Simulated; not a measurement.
Results at the PBE0-D4/def2-TZVP geometry: LUMO energy (ωB97M-V/def2-TZVPP) 1.68 eV; size of the dipole moment (ωB97M-V/def2-TZVPP) 0.96 D; LUMO energy (PBE/def2-TZVPP) -0.79 eV.

Each molecule was computed in one conformer, which needn't be the lowest.

Which molecule gave them?
A. `N=C([SiH3])O[SiH3]`
B. `N[Si]1(O)C[SiH2]1`
C. `C#C[Se]BF`
D. `B[S][AlH2]`

B. The others give `N=C([SiH3])O[SiH3]`: 1.53, 1.53, -1.64; `C#C[Se]BF`: 0.83, 0.23, -2.08; `B[S][AlH2]`: -0.16, 0.96, -2.76.

Wall-clock times of runs on species here: PBE0-D4/def2-TZVP vibrational analysis (2 runs), 59 s to 2.8 min each. They ran on 2 threads of Arm Neoverse V1 or Intel Xeon Platinum 8259CL. Shared hosts; development build.
